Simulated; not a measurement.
What each rung costs, and what it gives

The pair of C2H6O (SMILES CCO, atoms 1–9) and C4H8O (SMILES C1CCOC1, atoms 10–22), both closed shells, in one local arrangement (a lower one may exist), relaxed at PBE0-D4/def2-TZVP:

C1  (-0.277, 0.411, -2.958)
C2  (0.540, -0.765, -2.471)
O3  (-0.060, -1.439, -1.382)
H4  (0.238, 0.930, -3.771)
H5  (-0.452, 1.123, -2.149)
H6  (-1.249, 0.083, -3.339)
H7  (1.512, -0.426, -2.103)
H8  (0.735, -1.461, -3.298)
H9  (-0.929, -1.745, -1.655)
C10  (0.871, -0.357, 1.795)
C11  (0.509, 1.003, 1.212)
C12  (-1.009, 0.933, 1.217)
O13  (-1.366, 0.147, 2.344)
C14  (-0.225, -0.546, 2.832)
H15  (1.871, -0.392, 2.231)
H16  (0.799, -1.120, 1.017)
H17  (0.918, 1.167, 0.214)
H18  (0.858, 1.809, 1.864)
H19  (-1.487, 1.912, 1.310)
H20  (-1.374, 0.450, 0.302)
H21  (-0.488, -1.596, 2.988)
H22  (0.066, -0.120, 3.802)
(Å)

Interaction energies are counterpoise-corrected; the time is that of the whole pair.

Program: an electronic-structure code. Basis: as named in each row. Cores are frozen in the correlated methods. B3LYP uses VWN-RPA correlation. Extrapolation: Hartree–Fock as exp(−7.88 √X), correlation as X^−2.97.

Times are rough, for one single point on 5 threads of a shared host (AMD EPYC 7R13), with one NVIDIA H100 (or a share of it) where marked.

The estimate by CCSD(T) at an estimated basis limit (MP2 extrapolated from triple and quadruple zeta, plus CCSD(T) − MP2 in triple zeta) is -0.105 eV.

```tsv
method	basis	time (s)	interaction energy (eV)	method less estimate
HF	STO-3G	1	0.012	0.118
PBE-D4	STO-3G	2	-0.103	0.003
PBE-D4	def2-SVP	4	-0.109	-0.004
SPW92	def2-SVP	5	-0.136	-0.031
B3LYP-D4	6-31G	5	-0.119	-0.014
PBE0-D4	def2-SVP	6	-0.105	0.000
CCSD(T)	def2-SVP	6 (H100)	-0.045	0.060
revPBE-D4	def2-TZVPPD	11 (H100)	-0.090	0.015
BLYP-D4	def2-TZVPPD	12 (H100)	-0.093	0.012
HSE06-D4	def2-TZVPPD	12 (H100)	-0.105	0.001
wB97X-V	def2-TZVPPD	13 (H100)	-0.108	-0.003
wB97M-V	def2-SVP	15	-0.093	0.012
MP2	def2-QZVPPD	15 (H100)	-0.101	0.004
B3LYP-D4	def2-TZVPPD	15 (H100)	-0.103	0.003
PBE0-D4	def2-TZVPPD	16 (H100)	-0.106	0.000
B2PLYP	def2-TZVPPD	16 (H100)	-0.039	0.066
PBE-D4	def2-TZVPPD	17 (H100)	-0.111	-0.006
r2SCAN-D4	def2-TZVPPD	18 (H100)	-0.097	0.008
B97M-V	def2-TZVPPD	18 (H100)	-0.106	-0.001
wB97M-V	def2-TZVPPD	19 (H100)	-0.104	0.002
CCSD(T)	def2-TZVPPD	51 (H100)	-0.097	0.008
```

The T1 diagnostic stays at or below 0.011.
